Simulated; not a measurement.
Values are calculated unless marked as measured or tabulated.
All-electron atom: Li III in 1s1 (the NIST ground configuration). Code: a radial shooting solver on a logarithmic mesh with Libxc functionals. Model: non-relativistic Kohn-Sham, PBEsol, spin-polarised, spherical densities, point nucleus; open shells are filled with parallel spins first.

Radial electron density D(r) = 4 pi r^2 rho(r):

```
   r/bohr * D(r) (the largest magnitude, 1.6, reaches the edge; | marks zero)
  0.02275 | *
  0.02649 | *
  0.03083 |  *
   0.0359 |   *
  0.04179 |    *
  0.04865 |      *
  0.05664 |       *
  0.06593 |          *
  0.07676 |             *
  0.08864 |                *
   0.1032 |                    *
   0.1201 |                         *
   0.1399 |                              *
   0.1628 |                                    *
   0.1895 |                                         *
   0.2207 |                                               *
   0.2569 |                                                   *
   0.2991 |                                                     *
   0.3482 |                                                      *
   0.4053 |                                                    *
   0.4718 |                                               *
   0.5493 |                                        *
   0.6395 |                                *
   0.7444 |                       *
   0.8667 |               *
    1.009 |        *
    1.175 |    *
    1.367 | *
    1.592 |*
    1.853 *
```

D(r) has 1 maximum, at r = 0.334 bohr.

The run behind this needed 0.04 s on one thread (processor not recorded).
